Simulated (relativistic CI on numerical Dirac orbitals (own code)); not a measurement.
Computed by Dirac-Coulomb-Breit CI, orbitals from a KLI potential per configuration, model QED (radiative potential, 1s self-energy scaled to tabulated hydrogen-like ionisation energies), unscaled Slater integrals (own radial code, finite nucleus).

Configurations in the expansion (outside the closed core [Ar] 3d10): 4s2 4p6 4d9, 4s2 4p6 4d8 4f, 4s2 4p5 4d10, 4s2 4p5 4d9 4f, 4s 4p6 4d10, 4s 4p6 4d9 4f, 4s2 4p6 4d8 5s, 4s2 4p6 4d7 4f 5s, 4s2 4p6 4d8 5p, 4s2 4p5 4d9 5s, 4s2 4p6 4d8 5f, 4s2 4p6 4d7 5s 5p, 4p6 4d10 4f, 4s2 4p5 4d9 5d, 4s2 4p6 4d8 6p, 4p6 4d10 5p, 4p6 4d9 4f2, 4p6 4d8 4f3, 4p5 4d10 4f2, 4p5 4d9 4f3, 4p6 4d8 4f2 5s, 4s2 4p6 4d7 5s2, 4s2 4p6 4d6 4f 5s2, 4s2 4p5 4d7 4f 5s2, 4s 4p6 4d7 4f 5s2, 4p6 4d10 5s, 4p5 4d10 4f 5s. Double excitations out of closed p, d and f shells are left out; levels of such configurations are missing from the list, as are those of other unlisted configurations, and high levels can miss mixing partners. These lack a partner that the ground configuration has and come out too high: 4s2 4p6 4d8 5p, 4s2 4p5 4d9 5s, 4s2 4p6 4d8 5f, 4s2 4p5 4d9 5d, 4s2 4p6 4d8 6p.

At this charge energies of transitions that change n are usually good to better than 1 %, and those within a shell (Δn = 0) to a few per cent.

Outline of the computed level scheme of Mt LXV. Lowest level of each configuration: 4s2 4p6 4d9 2D_5/2 at 0.000 eV; 4s2 4p6 4d8 4f 2F°_5/2 at 360.636 eV; 4s2 4p5 4d10 2P°_3/2 at 463.331 eV.

Some strong electric-dipole decays among the lowest 45 levels: 4s2 4p6 4d8 4f 2F°_5/2 → 4s2 4p6 4d9 2D_5/2 (1.6e+12 s⁻¹); 4s2 4p6 4d8 4f 2F°_7/2 → 4s2 4p6 4d9 2D_5/2 (1.6e+12 s⁻¹); 4s2 4p5 4d10 2P°_3/2 → 4s2 4p6 4d9 2D_5/2 (8.6e+11 s⁻¹); 4s2 4p6 4d8 4f 2D°_3/2 → 4s2 4p6 4d9 2D_5/2 (1.7e+11 s⁻¹); 4s2 4p6 4d8 4f 2P°_3/2 → 4s2 4p6 4d9 2D_5/2 (1.6e+11 s⁻¹); 4s2 4p5 4d10 2P°_3/2 → 4s2 4p6 4d9 2D_3/2 (3.4e+10 s⁻¹); 4s2 4p6 4d8 4f 2F°_7/2 → 4s2 4p6 4d9 2D_5/2 (3.1e+10 s⁻¹); 4s2 4p6 4d8 4f 4G°_5/2 → 4s2 4p6 4d9 2D_5/2 (2.7e+10 s⁻¹).

LS names give the leading component of a level, which can be under half, so a name can repeat, a term be missing and a line seem to break the LS rules.

The calculation behind this took 10 s (wall time) on one thread of Arm Neoverse V1. The host was shared with other jobs, which can slow a run.
